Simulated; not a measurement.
Reactions of `O=C[CH2][GeH3]`.

Isolated molecules relaxed with PBE0-D4/def2-TZVP; ΔE leaves out vibrations. CCSD(T)/CBS adds triple-zeta CCSD(T) − MP2 to the extrapolated MP2 energy (def2 sets, frozen cores). This one scheme is used for every species. DFT in def2-TZVPP. def2 core potentials past Kr. For As, Ge, Te outer-core shells are correlated without core-valence functions, which leaves a few kJ/mol of doubt a bond. Scalar relativity is left out up to krypton. Each species was taken in one conformer, which may not be the lowest.

```json
{"reaction": "`O=C[CH2][GeH3]` + CH₃OH → `COCC=O` + GeH₄", "B2PLYP (kJ/mol)": "67", "ωB97X-V (kJ/mol)": "61", "CCSD(T)/CBS(def2) (kJ/mol)": "73"}
{"reaction": "`O=C[CH2][GeH3]` + H₂Te → `[GeH3][CH2][TeH]` + `C=O`", "B2PLYP (kJ/mol)": "38", "ωB97X-V (kJ/mol)": "41", "CCSD(T)/CBS(def2) (kJ/mol)": "29"}
{"reaction": "`O=C[CH2][GeH3]` + `C=CB[SiH2][SiH3]` → `[SiH3][SiH2][BH][GeH3]` + `C=CCC=O`", "B2PLYP (kJ/mol)": "58", "ωB97X-V (kJ/mol)": "51", "CCSD(T)/CBS(def2) (kJ/mol)": "51"}
{"reaction": "`O=C[CH2][GeH3]` + H₂ → acetaldehyde + GeH₄", "B2PLYP (kJ/mol)": "-37", "ωB97X-V (kJ/mol)": "-35", "CCSD(T)/CBS(def2) (kJ/mol)": "-28"}
{"reaction": "`O=C[CH2][GeH3]` + `N[SiH](O)O` → `N[Si](O)(O)C=O` + `[CH3][GeH3]`", "B2PLYP (kJ/mol)": "5", "ωB97X-V (kJ/mol)": "3", "CCSD(T)/CBS(def2) (kJ/mol)": "4"}
{"reaction": "`O=C[CH2][GeH3]` + `C1N[SiH2]O1` → `O=CN1CO[SiH2]1` + `[CH3][GeH3]`", "B2PLYP (kJ/mol)": "-65", "ωB97X-V (kJ/mol)": "-64", "CCSD(T)/CBS(def2) (kJ/mol)": "-58"}
{"reaction": "`O=C[CH2][GeH3]` + `O[AsH2]` → `O[AsH][GeH3]` + acetaldehyde", "B2PLYP (kJ/mol)": "-46", "ωB97X-V (kJ/mol)": "-43", "CCSD(T)/CBS(def2) (kJ/mol)": "-41"}
{"reaction": "`O=C[CH2][GeH3]` + `C=NC(F)OC` → `C=N[CH](F)[GeH3]` + `COCC=O`", "B2PLYP (kJ/mol)": "79", "ωB97X-V (kJ/mol)": "79", "CCSD(T)/CBS(def2) (kJ/mol)": "80"}
{"reaction": "`O=C[CH2][GeH3]` + `C[SiH2]O` → `C[SiH2][O][GeH3]` + acetaldehyde", "B2PLYP (kJ/mol)": "-52", "ωB97X-V (kJ/mol)": "-52", "CCSD(T)/CBS(def2) (kJ/mol)": "-46"}
{"reaction": "`O=C[CH2][GeH3]` + `BOC` → `B[O][GeH3]` + `CCC=O`", "B2PLYP (kJ/mol)": "-80", "ωB97X-V (kJ/mol)": "-79", "CCSD(T)/CBS(def2) (kJ/mol)": "-78"}
```

Largest T1 diagnostic: 0.015, for `C=O`.

Wall times of runs on species here (2 to 14 atoms): PBE0-D4/def2-TZVPP single point (26 runs), 0.05 to 5.5 s each on 2 to 4 threads; wB97X-V/def2-TZVPP single point (26 runs), 0.15 to 14 s each on 2 to 4 threads; PBE0-D4/def2-TZVP relaxation (26 runs), 0.15 to 78 s each on 2 to 4 threads; CCSD(T)/def2-TZVPP single point (26 runs), 0.1 s to 16 min each on 2 to 4 threads, plus one NVIDIA H100 GPU for one of the runs; PBE0-D4/def2-TZVP vibrational analysis (18 runs), 0.15 s to 3.9 min each on 2 to 4 threads. They ran on various AMD EPYC, Arm Neoverse and Intel Xeon processors (where recorded). Some hosts and some GPUs were shared, and the program was a development build.
